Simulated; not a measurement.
Polarisability of the fermium ion Fm+, [Rn] 5f12 7s1, at imaginary frequency. Method: scalar-relativistic Kohn-Sham, LB94 model potential, spin-polarised, spherical densities, finite nucleus; open shells are filled with parallel spins first (spin-orbit coupling, left out, can overturn this in heavy ions); Fermi nuclear charge, rms radius 5.89 fm (estimated from 0.836 A^(1/3) + 0.57 fm); computed with a radial shooting solver on a logarithmic mesh with Libxc functionals. Response by self-consistent Sternheimer equations with the Hartree and adiabatic LDA kernel, the relativistic mass of each level held fixed and spin-orbit coupling left out.

w (hartree),alpha1(iw) (bohr^3)
0.00266,35.93
0.0143,35.79
0.0360,35.06
0.0697,32.93
0.118,28.73
0.186,22.91
0.280,17.01
0.413,12.26
0.605,8.838
0.892,6.332
1.35,4.327
2.12,2.669
3.59,1.390
6.94,0.5400
17.5,0.1208

Static values: alpha1 = 35.93 bohr^3 (5.324 angstrom^3; uncoupled 60.00). C6 = 294.5, triple-dipole C9 = 6843 atomic units. One-pole (London) frequency 4 C6 / (3 alpha1^2) = 0.304 hartree, against 0.525 for minus the highest occupied eigenvalue.

Run time: the calculation behind this took 4.3 s of wall time on one thread (processor not recorded).
